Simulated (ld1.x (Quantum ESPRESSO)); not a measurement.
# No (Z = 102): PAW pseudisation with PBE, scalar-relativistic reference atom.

ld1.x (Quantum ESPRESSO) 7.5 input, shortened:

```
&input
   title='No', zed=102., rel=1, dft='PBE', iswitch=3,
   config='[Rn] 5f14 6d0 7s0 7p0'
 /
 &inputp
   pseudotype=3, lpaw=.true., tm=.true., lloc=-1, rcloc=2.25,
   nlcc=.true., new_core_ps=.true.,
   which_augfun='PSQ', rmatch_augfun_nc=.true.
 /
6
6S  1  0   2.00   0.00  2.05  2.30  0.0
7S  2  0   0.00   0.00  2.05  2.30  0.0
6P  2  1   6.00   0.00  2.00  2.25  0.0
7P  3  1   0.00   0.00  2.00  2.25  0.0
6D  3  2   0.00   0.00  1.75  2.25  0.0
6D  3  2   0.00  -0.55  1.75  2.25  0.0
 &test
   configts(1)='6s2 6p6 6d0 7s0 7p0'
 /
```

All-electron outer shells of the reference configuration (PBE, scalar-relativistic, ld1.x):

| shell | level (eV) | outermost node (bohr) | outermost maximum (bohr) |
| --- | --- | --- | --- |
| 6s | -79.26 | 0.64 | 1.09 |
| 6p | -40.75 | 0.73 | 1.35 |
| 5f | -20.93 | 0.36 | 0.79 |
| 7s | -16.16 | 1.43 | 2.79 |
| 6d | -12.90 | 0.88 | 2.06 |
| 7p | -10.11 | 1.87 | 3.76 |

What the tests gave:

* Configuration tests: test run stopped at test 4 of 7 (negative rho)
* Lowest eigenvalue of the overlap operator: -0.27 (p channel); it is negative, so in a basis up to 400 Ry S is not positive definite and the file is unfit for use
* Density cutoff estimated by the generator: 128 Ry

The ghost test of this file was not conclusive. Its overlap operator is not positive definite in a basis up to 400 Ry (lowest eigenvalue p -0.27), so the file is unfit for use: the generalised eigenproblem breaks down once the basis is large enough, and its test numbers describe a broken file.

Generation and tests took about 4.1 s on one core of a shared server CPU.
